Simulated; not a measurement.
The titanium ion Ti+, 21 electrons, occupied as [Ar] 3d2 4s1 (the NIST ground configuration).

Calculated with a radial shooting solver on a logarithmic mesh with Libxc functionals: non-relativistic Kohn-Sham, PBE, spin-unpolarised, spherical densities, point nucleus.

Energy parts (eV):
part                      energy
total                 -23097.396
kinetic                23076.730
electron-nucleus      -54559.659
Hartree                 9514.979
exchange-correlation   -1129.445

Orbitals (lengths in bohr, moments of r in powers of bohr; <r^-3> diverges for s and p1/2):
| orbital | occ. | eigenvalue (eV) | <r> | <r^-3> | <r^4> |
|---|---|---|---|---|---|
| 1s | 2 | -4843.957 | 0.07017 | - | 0.0001118 |
| 2s | 2 | -538.1320 | 0.3276 | - | 0.02829 |
| 2p | 6 | -450.6719 | 0.2909 | 258.0 | 0.02238 |
| 3s | 2 | -69.0709 | 1.014 | - | 2.286 |
| 3p | 6 | -46.0550 | 1.088 | 29.49 | 3.416 |
| 3d | 2 | -11.5103 | 1.508 | 2.046 | 22.98 |
| 4s | 1 | -10.2719 | 3.210 | - | 214.9 |
| 4p | 0 | -6.6032 | 3.953 | 2.074 | 507.8 |

The highest occupied level is 4s at -10.272 eV. Summed over all electrons, <r^2> = 29.33 bohr^2, which gives a Langevin (diamagnetic) susceptibility term of -23.2 x 10^-6 cm^3/mol. For comparison, the ionisation energy in NIST's Atomic Spectra Database is 13.576 eV (measured). In exact Kohn-Sham theory the highest level is minus the ionisation energy, but local and semilocal functionals leave it too shallow, through self-interaction and a potential that decays too fast; potentials with the right tail come closer.

Beside tabulated values, note that spin-unpolarised runs miss the spin-polarisation part of the exchange energy of open shells.

Run time: the calculation behind this took 0.09 s of wall time on one thread (processor not recorded).
